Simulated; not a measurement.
Results at the PBE0-D4/def2-TZVP geometry: size of the dipole moment (B3LYP/def2-TZVPP) 1.61 D; LUMO energy (PBE0/def2-TZVPP) -0.03 eV; LUMO energy (ωB97M-V/def2-TZVPP) 1.59 eV.

Each molecule was computed in one conformer, which needn't be the lowest.

(1) Which molecule gave them?
A. `N[Si](F)(F)Cl`
B. `C[Si](C)(O)[SiH3]`
C. `CC[SiH2]F`
D. `O[Si](O)([SiH3])O[SiH3]`

## Answers

(1) D. The others give `N[Si](F)(F)Cl`: 2.75, 0.46, 1.95; `CC[SiH2]F`: 1.75, 0.46, 2.12; `C[Si](C)(O)[SiH3]`: 1.10, 0.17, 1.80.

B3LYP here is the variant with VWN-RPA as its local correlation; programs differ in this.

Wall time of a run on species here: PBE0-D4/def2-TZVP vibrational analysis, 1.7 min. It ran on one NVIDIA H100 GPU, with 2 threads of AMD EPYC 7R13. Shared host and GPU; development build.
